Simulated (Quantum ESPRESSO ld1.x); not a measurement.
Results of a calculation; reference values are marked as such.
Species: Fr IV. Configuration: [Hg] 6p4. Code: ld1.x of Quantum ESPRESSO 7.5. Model: Dirac Kohn-Sham, PBE, spin-unpolarised, spherical densities, point nucleus; open shells fill j = l - 1/2 first.

Radial electron density D(r) = 4 pi r^2 rho(r):

| r (bohr) | D(r) (e/bohr) |
|---|---|
| 0.002554 | 56.09 |
| 0.00295 | 65.37 |
| 0.003434 | 75.95 |
| 0.003998 | 87.06 |
| 0.004617 | 97.66 |
| 0.005375 | 108.4 |
| 0.006208 | 117.4 |
| 0.007227 | 124.9 |
| 0.008414 | 129.7 |
| 0.009717 | 131.3 |
| 0.01131 | 129.7 |
| 0.01306 | 125.9 |
| 0.01521 | 120.6 |
| 0.0177 | 116.4 |
| 0.02045 | 115.7 |
| 0.0238 | 120.2 |
| 0.02749 | 129.8 |
| 0.032 | 143.8 |
| 0.03696 | 156.9 |
| 0.04303 | 165.3 |
| 0.05009 | 164.1 |
| 0.05785 | 154.4 |
| 0.06735 | 140.8 |
| 0.07778 | 133.0 |
| 0.09055 | 136.3 |
| 0.1054 | 148.7 |
| 0.1217 | 158.3 |
| 0.1417 | 153.7 |
| 0.1637 | 133.4 |
| 0.1905 | 107.5 |
| 0.22 | 94.38 |
| 0.2562 | 98.57 |
| 0.2982 | 109.2 |
| 0.3444 | 108.6 |
| 0.401 | 90.80 |
| 0.4631 | 66.40 |
| 0.5391 | 45.93 |
| 0.6276 | 36.05 |
| 0.7248 | 32.44 |
| 0.8437 | 28.53 |
| 0.9744 | 22.78 |
| 1.134 | 16.21 |
| 1.321 | 11.15 |
| 1.525 | 8.075 |
| 1.776 | 5.890 |
| 2.051 | 4.160 |
| 2.387 | 2.531 |
| 2.757 | 1.333 |
| 3.209 | 0.5495 |
| 3.736 | 0.1777 |
| 4.315 | 0.04685 |
| 5.023 | 0.008263 |
| 5.801 | 0.001120 |

D(r) has 4 maxima, at r = 0.00972, 0.0455, 0.127, 0.320 bohr, and minima at 0.0195, 0.0810, 0.227 bohr, inside which lie 2.04, 11.00, 30.06 electrons.

Time and hardware: the calculation behind this took 1.4 s (wall time) on one thread (processor not recorded).
